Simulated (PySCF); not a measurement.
What settings do to a single point of [Gd(NH3)2]3+

The sound run of [Gd(NH3)2]3+ (singlet in the valence; each metal's 4f electrons, 7 of them, lie in its core potential, out of spins and levels) uses PySCF 2.14.0, RKS r2SCAN, Gd lcecp-1-SVP with ECP53, N def2-SVP, H def2-SVP; non-relativistic Hamiltonian with scalar-relativistic core potentials where named; density fitting; no spin-orbit coupling, grid (50, 194), threshold 1e-8 Eh and 55 cycles, at the relaxed geometry:

```xyz
9

Gd    1.1768    0.1916    0.0000
N    -0.1853   -0.0263    1.9545
H     0.2424    0.3420    2.8323
H    -1.1074    0.4588    1.9364
H    -0.4492   -0.9971    2.2296
N    -0.1851   -0.0296   -1.9541
H     0.2667   -0.5213   -2.7559
H    -1.0800   -0.5527   -1.8489
H    -0.4989    0.8623   -2.3939
```

There Gd1 has a Mulliken charge of 2.12 e and the dipole about the centre of mass is 3.73 D. Each run below changes one thing and starts from free metal ions and neutral atoms unless it says otherwise; with 55 cycles, smearing, a level shift and second-order steps follow where DIIS fails, and their cycles count. Energy shifts count from the sound run. On f atoms grids over 110 angular points are at least (60, 302).

```tsv
change	outcome	cycles	energy shift (eV)	largest force component (eV/Å)	charge on Gd1 (e)	dipole about the centre of mass (D)
grid (10, 14)	converged	10	-1.64	4.24	2.00	4.25
charge changed by -3, spin kept, limit 94 cycles	refused	–	–	–	–	–
```

**Question.** One further run converged with energy shift (eV) 0.77, largest force component (eV/Å) 2.85, charge on Gd1 (e) 2.06, dipole about the centre of mass (D) 3.71. Which change was it?
A. start from a density of up to 30 smeared cycles (not counted)
B. threshold 1e-05
C. all coordinates × 0.94

**Answer.** C.

**Question.** And the other changes listed?

**Answer.** 
| change | outcome | cycles | energy shift (eV) | largest force component (eV/Å) | charge on Gd1 (e) | dipole about the centre of mass (D) |
| --- | --- | --- | --- | --- | --- | --- |
| start from a density of up to 30 smeared cycles (not counted) | converged | 6 | 0.0000 | 0.02 | 2.12 | 3.73 |
| threshold 1e-05 | converged | 8 | 0.0000 | 0.02 | 2.12 | 3.73 |

Unsound on purpose, so not properties of the compound: grid (10, 14).

Forces carry noise of the integration grid, about 0.01 to 0.03 eV/Å.

No frequency check is given that shows the relaxed geometry to be a minimum. An lcecp potential fixes the number of 4f electrons, so in runs with it no electron can move into or out of that shell.

Timing: 6 of the runs behind this (PySCF; inputs of 9 atoms) needed 3 to 97 s of wall time each (median 6 s), on 2 threads of AMD EPYC 7B13 (Zen 3). The hosts were shared, so the times are rough.
